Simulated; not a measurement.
Consider the formal exchange of groups at a Ge–N bond: `[NH2][GeH2][Cl]` + `NC/N=C/S` → `S/C=[N]/[GeH2][Cl]` + `NCN`.

Computed with an electronic-structure code on PBE0-D4/def2-TZVP structures; ΔE is electronic, products minus reactants. CCSD(T)/CBS is the MP2 limit (def2-TZVPP, def2-QZVPP) plus CCSD(T) − MP2 in def2-TZVPP, frozen cores. Double bonds are as drawn, so ΔE can hold a change between cis and trans. Functionals use def2-TZVPP. For Ge outer-core shells are correlated without core-valence functions, which leaves a few kJ/mol of doubt a bond. Scalar relativity is left out up to krypton. Each species was taken in one conformer, which may not be the lowest.

`[NH2][GeH2][Cl]`:

Cartesian coordinates in Å:
```
N -1.185 0.008 0.161
Ge 0.624 -0.157 0.204
Cl 1.590 0.694 -1.551
H -1.642 -0.493 -0.588
H -1.528 0.959 0.179
H 0.981 -1.645 0.196
H 1.160 0.633 1.399
```

`NC/N=C/S`:

Cartesian coordinates in Å:
```
N -1.438 -0.243 -1.519
C -0.661 -0.778 -0.435
N -0.329 0.205 0.584
C 0.884 0.356 0.871
S 1.377 1.523 2.082
H -2.296 0.161 -1.164
H -0.930 0.502 -1.981
H 0.245 -1.246 -0.849
H -1.247 -1.564 0.051
H 1.700 -0.214 0.406
H 2.694 1.299 1.954
```

`S/C=[N]/[GeH2][Cl]`:

Cartesian coordinates in Å:
```
S 0.937 2.541 0.861
C 0.053 1.096 0.425
N 0.597 0.010 0.090
Ge -0.482 -1.418 -0.349
Cl -0.321 -1.702 -2.474
H 2.150 1.991 0.678
H -1.030 1.281 0.488
H 0.058 -2.682 0.322
H -1.962 -1.118 -0.039
```

`NCN`:

```xyz
9

N     0.820   -0.520   -0.925
C     0.324   -0.145    0.374
N    -1.059    0.318    0.361
H     0.147   -1.124   -1.381
H     0.939    0.295   -1.515
H     1.029    0.587    0.791
H     0.359   -1.024    1.025
H    -1.435    0.363    1.301
H    -1.124    1.250   -0.032
```

Problem. Is it downhill or uphill in electronic energy at CCSD(T)/CBS, and by how much? (An estimate is asked.)

Solution. The program gave: Uphill: ΔE = +0.23 eV.

Problem. What do these levels give: LDA (SPW92), PBE-D4, r2SCANh-D4, BHLYP-D4, ωB97M-V, PBE-QIDH, revPBE, r2SCAN, LC-ωPBE, HF/def2-SVP, HF/def2-QZVPP, HF/CBS(def2)? (Estimate.)

Solution. Computed: LDA (SPW92) 0.27, PBE-D4 0.22, r2SCANh-D4 0.24, BHLYP-D4 0.22, ωB97M-V 0.24, PBE-QIDH 0.23, revPBE 0.22, r2SCAN 0.24, LC-ωPBE 0.26, HF/def2-SVP 0.21, HF/def2-QZVPP 0.24, HF/CBS(def2) 0.24 eV.

Largest T1 diagnostic among the species: 0.013.

Leaving LDA and LC-ωPBE aside and taking each functional with its dispersion term where it has one, the values, not all of them listed here, spread over 0.04 eV, from revPBE-D4 to CAM-B3LYP-D4. LDA lies +0.03 eV from PBE without D4.

Wall-clock times of runs on species here (7 to 11 atoms): revPBE-D4/def2-TZVPP single point (4 runs), 1.2 to 1.8 s each; PBE0-D4/def2-TZVPP single point (4 runs), 1.9 to 2.4 s each; B3LYP-D4/def2-TZVPP single point (4 runs), 2.6 to 3.4 s each; CCSD(T)/def2-SVP single point (4 runs), 1.6 to 4.7 s each; MP2/def2-QZVPP single point (4 runs), 14 to 16 s each; PBE0-D4/def2-TZVP vibrational analysis (4 runs), 65 s to 2.1 min each. They ran on 2 to 4 threads of Arm Neoverse V1 or Arm Neoverse V2 (where recorded). Some hosts were shared, and the program was a development build.
